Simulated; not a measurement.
Reaction (ligand exchange at the Sn–C bond): `[CH3][SnH2][CH2][AlH2]` + ethanol → `CC[O][SnH2][CH3]` + `[CH3][AlH2]`

Calculated with an electronic-structure code (gas phase, PBE0-D4/def2-TZVP geometries, no zero-point term in ΔE). CBS: MP2 limit from def2 TZ/QZ plus the TZ coupled-cluster correction, frozen cores. This one scheme is used for every species. DFT in def2-TZVPP. B3LYP here is the variant with VWN-RPA as its local correlation; programs differ in this. def2 core potentials past Kr. For Sn outer-core shells are correlated without core-valence functions, which leaves a few kJ/mol of doubt a bond. Each species was taken in one conformer, which may not be the lowest.

`[CH3][SnH2][CH2][AlH2]`:

Cartesian coordinates in Å:
```
C 2.210 0.188 0.702
Sn 0.200 0.875 0.452
C -1.160 -0.797 0.289
Al -1.915 -0.650 -1.486
H 2.294 -0.371 1.634
H 2.477 -0.465 -0.129
H 2.899 1.031 0.728
H 0.094 1.766 -1.025
H -0.275 1.920 1.721
H -0.557 -1.693 0.450
H -1.883 -0.697 1.101
H -3.245 0.186 -1.720
H -1.141 -1.293 -2.717
```

`CCO`:

```xyz
9

C     0.701   -0.410    0.417
C    -0.659   -0.045   -0.137
O    -0.774    1.328   -0.449
H     0.737   -1.467    0.694
H     0.929    0.188    1.303
H     1.488   -0.235   -0.323
H    -1.435   -0.241    0.606
H    -0.889   -0.665   -1.015
H    -0.098    1.547   -1.096
```

`CC[O][SnH2][CH3]`:

```xyz
15

C     0.601    0.054    2.636
C     0.402   -0.719    1.352
O     0.052    0.175    0.325
Sn   -0.282   -0.509   -1.494
C    -0.753    1.248   -2.591
H     0.875   -0.618    3.454
H     1.394    0.794    2.513
H    -0.316    0.579    2.909
H     1.328   -1.263    1.105
H    -0.382   -1.479    1.500
H     1.154   -1.294   -2.005
H    -1.573   -1.632   -1.378
H    -0.975    1.004   -3.630
H    -1.620    1.729   -2.141
H     0.095    1.932   -2.555
```

`[CH3][AlH2]`:

```xyz
7

C     0.475   -0.614    0.447
Al   -0.558    0.743   -0.501
H    -0.022   -0.960    1.357
H     0.602   -1.493   -0.197
H     1.479   -0.269    0.708
H    -2.144    0.776   -0.393
H     0.169    1.818   -1.420
```

```csv
level,ΔE (kJ/mol),difference from CCSD(T)/CBS
r2SCAN-D4,-26.6,-4.9
ωB97X-V,-28.3,-6.6
B2PLYP,-29.5,-7.8
PBE,-22.6,-0.9
r2SCAN,-26.7,-5.0
PBE0,-19.3,2.4
B3LYP,-32.2,-10.5
HF/def2-TZVPP,-35.4,-13.7
MP2/def2-TZVPP,-18.7,3.0
SCS-MP2/def2-TZVPP,-24.3,-2.6
CCSD(T)/def2-TZVPP,-20.3,1.4
HF/def2-QZVPP,-36.9,-15.2
MP2/def2-QZVPP,-20.1,1.6
SCS-MP2/def2-QZVPP,-25.5,-3.8
MP2/CBS(def2),-20.2,1.5
CCSD/CBS(def2),-23.0,-1.3
CCSD(T)/CBS,-21.7,0
```

Largest T1 diagnostic among the species: 0.012.

In def2-TZVPP, CCSD(T) changes the Hartree–Fock value by +15.1 kJ/mol (the triples alone add +1.2 kJ/mol) and MP2 changes it by +16.7 kJ/mol. From PBE to PBE0 (25 % exact exchange), in def2-TZVPP and without D4, ΔE moves by +3.3 kJ/mol.

CCSD(T)/CBS has its own doubt, a few kJ/mol and more with outer-core shells, so smaller differences from it don't rank the levels.

Wall times of runs on species here (7 to 15 atoms): PBE0-D4/def2-TZVPP single point (4 runs), 1.2 to 16 s each on 2 to 4 threads, plus one NVIDIA H100 GPU for one of the runs; r2SCAN-D4/def2-TZVPP single point (4 runs), 2.3 to 20 s each on 2 to 4 threads, plus one NVIDIA H100 GPU for one of the runs; MP2/def2-QZVPP single point (3 runs), 12 to 28 s each on 2 to 4 threads, plus one NVIDIA H100 GPU for one of the runs; CCSD(T)/def2-TZVPP single point (4 runs), 6 s to 4.4 min each on 2 to 4 threads, plus one NVIDIA H100 GPU for one of the runs; PBE0-D4/def2-TZVP vibrational analysis (2 runs), 36 to 63 s each on 2 threads; CCSD(T)/def2-QZVPP single point, 6.2 min on 2 threads. They ran on AMD EPYC 7R13 or Arm Neoverse V1 (where recorded). Some hosts and some GPUs were shared with other jobs. The program was a development build.
